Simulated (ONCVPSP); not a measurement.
## u(r) = r·R(r): atom against pseudo-atom (francium (Fr))

Columns: radius, all-electron u(r) and pseudo u(r) of the 6s shell (level -28.46 eV) of francium in the configuration [Xe] 4f14 5d10 6s2 6p6 7s1; PBE, scalar-relativistic, ONCV scheme, ONCVPSP 4.0.1.

```json
{"r (bohr)": "0.150", "all-electron": "-0.1456", "pseudo": "0.0952"}
{"r (bohr)": "0.300", "all-electron": "0.3037", "pseudo": "0.1917"}
{"r (bohr)": "0.450", "all-electron": "-0.2119", "pseudo": "0.2900"}
{"r (bohr)": "0.600", "all-electron": "-0.4850", "pseudo": "0.3892"}
{"r (bohr)": "0.750", "all-electron": "-0.3131", "pseudo": "0.4868"}
{"r (bohr)": "0.900", "all-electron": "0.0503", "pseudo": "0.5789"}
{"r (bohr)": "1.050", "all-electron": "0.4056", "pseudo": "0.6605"}
{"r (bohr)": "1.200", "all-electron": "0.6682", "pseudo": "0.7265"}
{"r (bohr)": "1.350", "all-electron": "0.8251", "pseudo": "0.7726"}
{"r (bohr)": "1.500", "all-electron": "0.8928", "pseudo": "0.7959"}
{"r (bohr)": "1.650", "all-electron": "0.8951", "pseudo": "0.7955"}
{"r (bohr)": "1.800", "all-electron": "0.8543", "pseudo": "0.7726"}
{"r (bohr)": "1.950", "all-electron": "0.7879", "pseudo": "0.7304"}
{"r (bohr)": "2.100", "all-electron": "0.7086", "pseudo": "0.6734"}
{"r (bohr)": "2.250", "all-electron": "0.6254", "pseudo": "0.6068"}
{"r (bohr)": "2.400", "all-electron": "0.5440", "pseudo": "0.5358"}
{"r (bohr)": "2.550", "all-electron": "0.4677", "pseudo": "0.4650"}
{"r (bohr)": "2.700", "all-electron": "0.3985", "pseudo": "0.3979"}
{"r (bohr)": "2.850", "all-electron": "0.3369", "pseudo": "0.3368"}
{"r (bohr)": "3.000", "all-electron": "0.2832", "pseudo": "0.2831"}
{"r (bohr)": "3.150", "all-electron": "0.2368", "pseudo": "0.2367"}
{"r (bohr)": "3.300", "all-electron": "0.1972", "pseudo": "0.1972"}
{"r (bohr)": "3.450", "all-electron": "0.1636", "pseudo": "0.1636"}
{"r (bohr)": "3.600", "all-electron": "0.1354", "pseudo": "0.1354"}
{"r (bohr)": "3.750", "all-electron": "0.1118", "pseudo": "0.1117"}
{"r (bohr)": "3.900", "all-electron": "0.0921", "pseudo": "0.0920"}
```

(1) How many radial nodes do the two functions have?

(2) At about which radius was the pseudo-wave matched?

(3) Where does each function peak?

(4) Is the pseudo-wave norm-conserving?

Results:

(1) The all-electron 6s function has n − l − 1 = 5 (the table is too coarse to show those close to the nucleus); the pseudo-wave has 0, since the states of the same l below it are removed with the core.

(2) 3.00 bohr, where the columns begin to agree (steps of 0.15 bohr).

(3) Outermost all-electron maximum near 1.65 bohr, pseudo maximum near 1.50 bohr (to the table’s step).

(4) Yes: the ONCV scheme keeps the norm inside the radius equal to the all-electron one, which fixes the energy derivative of the logarithmic derivative at the level.

Run time: the ONCVPSP run behind this took 7.7 s (wall time) on one thread (processor not recorded).
